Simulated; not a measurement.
Cost and result for the atomization energy of C₂H₉BSSi (`CBC[SiH2]S`) (14 atoms, 13 bonds).

Cartesian coordinates in Å:
```
C 0.531 0.337 1.921
B 0.573 0.830 0.442
C -0.670 0.822 -0.487
Si -0.853 -0.932 -1.133
S 1.040 -1.846 -1.561
H 1.326 -0.391 2.112
H -0.423 -0.083 2.250
H 0.768 1.189 2.573
H 1.621 1.219 0.002
H -1.613 1.007 0.043
H -0.598 1.485 -1.352
H -1.732 -0.946 -2.331
H -1.426 -1.821 -0.093
H 1.456 -0.870 -2.386
```

The species carries charge 0 and has multiplicity 1. The structure was optimised at the PBE0-D4/def2-TZVP level. It is one conformer, not always the lowest. Program: an electronic-structure code. All runs use 4 threads of an Arm Neoverse V2 on a shared host. Times are those of one run each, without the atoms' runs, and a repeat can differ threefold. Electronic energies, without spin–orbit coupling; frozen cores. CCSD(T)/CBS adds CCSD(T) − MP2 in def2-TZVPP to the MP2 limit, and its time is that of the two runs behind it. T1 = 0.011.

CCSD(T)/CBS is a level of theory with its own doubt, some kJ/mol a heavy atom from the limit and from the frozen cores, so smaller differences don't rank the functionals.

| level | functions | wall time | atomization (kJ/mol) | difference from CCSD(T)/CBS | per bond |
| --- | --- | --- | --- | --- | --- |
| LDA (SPW92)/def2-TZVPP | 303 | 2 s | 5599.5 | 612.5 | 47.1 |
| PBE-D4/def2-TZVPP (with forces) | 303 | 3.9 s | 5040.9 | 53.9 | 4.1 |
| PBE0-D4/def2-TZVPP | 303 | 5.5 s | 5008.5 | 21.5 | 1.7 |
| BHLYP-D4/def2-TZVPP | 303 | 5.5 s | 4921.8 | -65.2 | -5.0 |
| r2SCANh-D4/def2-TZVPP | 303 | 8.5 s | 5005.5 | 18.5 | 1.4 |
| CCSD(T)/def2-SVP | 123 | 9 s | 4735.2 | -251.8 | -19.4 |
| PBE-QIDH/def2-TZVPP | 303 | 9.5 s | 4980.3 | -6.7 | -0.5 |
| ωB97X-V/def2-TZVPP | 303 | 12 s | 5017.4 | 30.4 | 2.3 |
| B97M-V/def2-TZVPP | 303 | 15 s | 5034.4 | 47.4 | 3.6 |
| ωB97M-V/def2-TZVPP (with forces) | 303 | 19 s | 5020.9 | 33.9 | 2.6 |
| MP2/def2-QZVPP | 581 | 43 s | 4973.3 | -13.7 | -1.1 |
| CCSD(T)/def2-TZVPP | 303 | 17 min | 4874.4 | -112.6 | -8.7 |
| CCSD(T)/CBS(def2) | – | 18 min | 4987.0 | 0.0 | 0.0 |

The D4 term adds +52.1 kJ/mol with B3LYP and +27.8 kJ/mol with PBE0; it sums over pairs of atoms, weighted by their polarisabilities, and B3LYP, whose exchange is more repulsive, gets the larger term. From r2SCAN to r2SCAN0 (25 % exact exchange), in def2-TZVPP and without D4, the atomization energy moves by −38.3 kJ/mol: exact exchange takes away binding that semilocal exchange gives to molecules. In def2-TZVPP, CCSD(T) changes the Hartree–Fock value by +1046.7 kJ/mol (the triples alone add +55.1 kJ/mol) and MP2 changes it by +1079.5 kJ/mol; breaking electron pairs costs correlation energy, which Hartree–Fock lacks.

B3LYP here is the variant with VWN-RPA as its local correlation; programs differ in this.
